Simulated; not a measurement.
Consider the formal exchange of groups at a B–H bond: `FCBCl` + `COCC=S` → `CB(Cl)CF` + `OCC=S`.

Gas-phase electronic energies from the program, PBE0-D4/def2-TZVP geometries. CCSD(T)/CBS is the MP2 limit (def2-TZVPP, def2-QZVPP) plus CCSD(T) − MP2 in def2-TZVPP, frozen cores. One conformer a species, not always the lowest.

`FCBCl`:

Cartesian coordinates in Å:
```
F 1.161 1.048 0.765
C 0.699 -0.002 0.000
B -0.849 -0.137 -0.101
Cl -1.922 0.962 0.697
H 1.115 0.092 -1.014
H 1.113 -0.939 0.401
H -1.317 -1.024 -0.748
```

`COCC=S`:

```xyz
11

C    -0.469   -1.462   -0.147
O     0.284   -0.569   -0.931
C     0.074    0.767   -0.574
C     0.719    1.138    0.726
S     0.208    2.284    1.728
H    -1.544   -1.263   -0.242
H    -0.258   -2.467   -0.510
H    -0.199   -1.404    0.916
H    -0.992    1.029   -0.550
H     0.546    1.377   -1.356
H     1.629    0.570    0.942
```

`CB(Cl)CF`:

```xyz
10

C     0.778   -0.122    1.157
B    -0.216   -0.520    0.039
Cl   -0.961   -2.115   -0.014
C    -0.628    0.441   -1.130
F    -0.013    1.683   -1.052
H     1.756    0.075    0.699
H     0.479    0.836    1.596
H     0.898   -0.867    1.941
H    -1.715    0.595   -1.135
H    -0.378   -0.006   -2.102
```

`OCC=S`:

Z-matrix (Å, degrees):
```
C
C 1 1.484
O 1 1.384 2 115.3
H 1 1.104 2 107.0 3 -123.8
H 1 1.104 2 107.0 3 123.8
S 2 1.609 1 123.9 3 0.0
H 2 1.092 1 114.9 3 -180.0
H 3 0.973 1 106.4 2 -0.0
```

| species | CCSD/def2-SVP energy (Eh) |
| --- | --- |
| `FCBCl` | -623.56406 |
| `COCC=S` | -589.94632 |
| `CB(Cl)CF` | -662.74709 |
| `OCC=S` | -550.80021 |

Problem. Work out ΔE.

Solution. ΔE = (-662.74709) + (-550.80021) − (-623.56406) − (-589.94632) = -0.03692 Eh = -23.2 kcal/mol. CCSD(T)/CBS gives -27.4 kcal/mol.

Largest T1 diagnostic among the species: 0.016.

In def2-TZVPP, CCSD(T) changes the Hartree–Fock value by −3.5 kcal/mol (the triples alone add −0.4 kcal/mol) and MP2 changes it by −5.1 kcal/mol. At CCSD(T), def2-SVP lies +4.2 kcal/mol from the extrapolated value and def2-TZVPP +1.0 kcal/mol.

Wall times of runs on species here (7 to 11 atoms): PBE0-D4/def2-TZVPP single point (4 runs), 2.1 to 3.6 s each; CCSD(T)/def2-SVP single point (4 runs), 1.8 to 6.5 s each; MP2/def2-QZVPP single point (4 runs), 12 to 37 s each; PBE0-D4/def2-TZVP relaxation (4 runs), 16 to 60 s each; CCSD(T)/def2-TZVPP single point (4 runs), 40 s to 3.3 min each; PBE0-D4/def2-TZVP vibrational analysis (4 runs), 77 s to 2.9 min each. They ran on 2 to 4 threads of Arm Neoverse V1 or Intel Xeon Platinum 8488C (where recorded). Some hosts were shared, so the times are rough. The program was a development build.
